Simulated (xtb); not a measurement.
xtb input (GFN2-xTB):

```bash
xtb mol.xyz --gfn 2 --sp --chrg 1 --uhf 0
```
mol.xyz:
```
2

Sr    -0.00000000    -0.00000000    -0.40177766
F      0.00000000     0.00000000     1.69639455
```

End of the output:

```
         :::::::::::::::::::::::::::::::::::::::::::::::::::::
         ::                     SUMMARY                     ::
         :::::::::::::::::::::::::::::::::::::::::::::::::::::
         :: total energy              -4.735222058853 Eh    ::
         :: gradient norm              0.008401539887 Eh/a0 ::
         :: HOMO-LUMO gap              1.292578350781 eV    ::
         ::.................................................::
         :: SCC energy                -4.737353957266 Eh    ::
         :: -> isotropic ES            0.226355737520 Eh    ::
         :: -> anisotropic ES          0.000721446859 Eh    ::
         :: -> anisotropic XC         -0.002674884497 Eh    ::
         :: -> dispersion             -0.000439260892 Eh    ::
         :: repulsion energy           0.002131898413 Eh    ::
         :: add. restraining           0.000000000000 Eh    ::
         :: total charge               1.000000000028 e     ::
         :::::::::::::::::::::::::::::::::::::::::::::::::::::

           -------------------------------------------------
          |                Property Printout                |
           -------------------------------------------------

    * Orbital Energies and Occupations

         #    Occupation            Energy/Eh            Energy/eV
      -------------------------------------------------------------
         1        2.0000           -1.1040487             -30.0427
         2        2.0000           -0.8086634             -22.0049
         3        2.0000           -0.7951007             -21.6358
         4        2.0000           -0.7951007             -21.6358 (HOMO)
         5                         -0.7475993             -20.3432 (LUMO)
         6                         -0.5828897             -15.8612
         7                         -0.5828897             -15.8612
         8                         -0.4690317             -12.7630
         9                         -0.2615385              -7.1168
        10                         -0.2615385              -7.1168
        11                         -0.2339098              -6.3650
        12                         -0.2339098              -6.3650
        13                          0.0410293               1.1165
      -------------------------------------------------------------
                  HL-Gap            0.0475014 Eh            1.2926 eV
             Fermi-level           -0.7710333 Eh          -20.9809 eV

     #   Z          covCN         q      C6AA      α(0)
     1  38 Sr       0.600     0.949  2045.323   182.939
     2   9 F        0.600     0.051     8.979     3.534

 Mol. C6AA /au·bohr⁶  :       2219.578640
 Mol. C8AA /au·bohr⁸  :     472080.565642
 Mol. α(0) /au        :        186.473144

Wiberg/Mayer (AO) data.
largest (>0.10) Wiberg bond orders for each atom

 ---------------------------------------------------------------------------
     #   Z sym  total        # sym  WBO       # sym  WBO       # sym  WBO
 ---------------------------------------------------------------------------
     1  38 Sr   1.557 --     2 F    1.557
     2   9 F    1.557 --     1 Sr   1.557
 ---------------------------------------------------------------------------

Topologies differ in total number of bonds
Writing topology from bond orders to xtbtopo.mol

molecular dipole:
                 x           y           z       tot (Debye)
 q only:        0.000       0.000      -0.557
   full:       -0.000      -0.000      -1.507       3.832
molecular quadrupole (traceless):
                xx          xy          yy          xz          yz          zz
 q only:       -0.536       0.000      -0.536       0.000       0.000       1.072
  q+dip:       -0.672       0.000      -0.672       0.000       0.000       1.343
   full:        0.826       0.000       0.826      -0.000       0.000      -1.653

           -------------------------------------------------
          | TOTAL ENERGY               -4.735222058853 Eh   |
          | GRADIENT NORM               0.008401539887 Eh/α |
Note: The following floating-point exceptions are signalling: IEEE_INVALID_FLAG IEEE_UNDERFLOW_FLAG IEEE_DENORMAL
normal termination of xtb
          | HOMO-LUMO GAP               1.292578350781 eV   |
           -------------------------------------------------

------------------------------------------------------------------------
------------------------------------------------------------------------
 total:
 SCF:
```

This state (charge 1, singlet) is run at the relaxed geometry of the species with charge 0 and multiplicity 2.
